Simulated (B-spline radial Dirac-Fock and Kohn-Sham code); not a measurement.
Compton profile of Rn⁶⁰⁺

System: the Rn⁶⁰⁺ ion in the configuration [Ar] 3d8.

The run's input, task.json:

```json
{"items": [{
  "Z": 86,
  "q": 60,
  "cfg": [[1, 0, 2], [2, 0, 2], [2, 1, 6], [3, 0, 2], [3, 1, 6], [3, 2, 8]],
  "A": 222,
  "rrms": 5.6915,
  "do": ["scatter"],
  "s": [0.0, 0.05, 0.1, 0.15, 0.2, 0.25, 0.3, 0.35, 0.4, 0.45, 0.5, 0.6, 0.7, 0.8, 0.9, 1.0, 1.1, 1.2, 1.4, 1.6, 1.8, 2.0, 2.5, 3.0, 3.5, 4.0, 5.0, 6.0],
  "pz": [0, 0.1, 0.14, 0.19, 0.27, 0.38, 0.53, 0.74, 1.0, 1.4, 2.0, 2.8, 3.9, 5.4, 7.5, 11.0, 15.0, 20.0, 29.0, 40.0, 56.0],
  "hv_scatter": [1000, 5000, 10000, 17479.3, 20000, 200000, 500000, 1000000]
}]}
```

Run with: `python xray_run.py task.json out`

These are calculated numbers from a radial B-spline solver; the model is the impulse approximation on Dirac-Fock densities. pz is in atomic units of momentum; subshell profiles are per electron, for a selection of subshells; open shells are spread over both j values by their weights.

| pz | J total | J 1s1/2 | J 2p3/2 | J 3s1/2 | J 3d5/2 |
| --- | --- | --- | --- | --- | --- |
| 0 | 0.7250 | 0.00823 | 0.0164 | 0.0613 | 0.0259 |
| 1 | 0.7225 | 0.00823 | 0.0164 | 0.0602 | 0.0259 |
| 1.4 | 0.7201 | 0.00823 | 0.0164 | 0.0591 | 0.0259 |
| 2 | 0.7150 | 0.00822 | 0.0164 | 0.0569 | 0.0259 |
| 2.8 | 0.7055 | 0.00821 | 0.0164 | 0.0531 | 0.0259 |
| 3.9 | 0.6871 | 0.00819 | 0.0163 | 0.0463 | 0.0259 |
| 5.4 | 0.6530 | 0.00816 | 0.0163 | 0.0360 | 0.0258 |
| 7.5 | 0.5901 | 0.00808 | 0.0162 | 0.0224 | 0.0254 |
| 11 | 0.4647 | 0.00792 | 0.0157 | 0.00884 | 0.0229 |
| 15 | 0.3303 | 0.00766 | 0.0145 | 0.00521 | 0.0175 |
| 20 | 0.2113 | 0.00725 | 0.0122 | 0.00493 | 0.0101 |
| 29 | 0.1017 | 0.00636 | 0.00756 | 0.00219 | 0.00282 |
| 40 | 0.04737 | 0.00516 | 0.00349 | 0.000395 | 0.000537 |
| 56 | 0.01937 | 0.00356 | 0.00102 | 0.000165 | 5.94e-05 |

J(0) = 0.7250. The 3p3/2 subshell gives the largest part, 22 %.

Mean momentum ⟨p⟩ by subshell (a.u.): 1s1/2 98.3, 2s1/2 35.2, 2p1/2 45.9, 2p3/2 38.4, 3s1/2 18.3, 3p1/2 21.7, 3p3/2 19.6, 3d3/2 23.4, 3d5/2 22.6.
